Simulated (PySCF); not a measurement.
These are PySCF with PBE-D3(BJ)/def2-TZVP // B3LYP-D3(BJ)/def2-TZVP values and carry that method's errors. Isolated molecules, 0 K electronic values unless said otherwise. One relaxed conformer stands for a flexible species; it need not be the lowest. 

Reference species (SMILES): `C(N)BB` (neutral, multiplicity 1).

```yaml
HOMO–LUMO gap: 2.56 eV
LUMO: -2.65 eV
HOMO: -5.21 eV
```

After one change: the HOMO–LUMO gap goes up by 1.30 eV; the LUMO decreases by 0.03 eV; the HOMO drops by 1.33 eV.

Which change was made? The new species is one of these.
A) `BN(B)C`
B) `CBBN` (C–B–B–N torsion 93°)
C) `BCNB`
D) `BNBC` (B–N–B–C torsion 180°)

C, `BCNB`
